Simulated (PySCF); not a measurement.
Isomers of CH11NOSi3, from PBE0-D3(BJ)/def2-SVP geometry optimisation, gas phase (PySCF). One conformer each, no zero-point energy, no frequencies.

Question: Which is lower in electronic energy at this level?
A. `[CH3:1][NH:2][Si@H:3]([SiH3:4])[O:5][SiH3:6]` with C1–N2–Si3–Si4 45°, N2–Si3–O5–Si6 -31°: A = 2150, B = 1143, C = 862.6 MHz, dipole 2.04 D
B. `[CH3:1][NH:2][SiH2:3][SiH2:4][O:5][SiH3:6]` with C1–N2–Si3–Si4 152°, N2–Si3–Si4–O5 -44°, Si3–Si4–O5–Si6 14°: A = 1987, B = 1435, C = 897.4 MHz, dipole 1.85 D

Answer: A. That is `CN[Si@H]([SiH3])O[SiH3]`, 5.7 kcal/mol below the other.

```csv
SMILES,mapped SMILES,E (Eh),relative (kcal/mol),relative (kJ/mol),dipole (D)
CN[Si@H]([SiH3])O[SiH3],[CH3:1][NH:2][Si@H:3]([SiH3:4])[O:5][SiH3:6],-1042.30569,0.0,0.0,2.04
CN[SiH2][SiH2]O[SiH3],[CH3:1][NH:2][SiH2:3][SiH2:4][O:5][SiH3:6],-1042.29663,5.7,23.8,1.85
```

Of two timed runs behind this (PBE0-D3(BJ)/def2-SVP geometry optimisation; inputs of 17 atoms), the shorter needed 2.4 min of wall time and the longer 8.1 min, on one thread (processor not recorded).
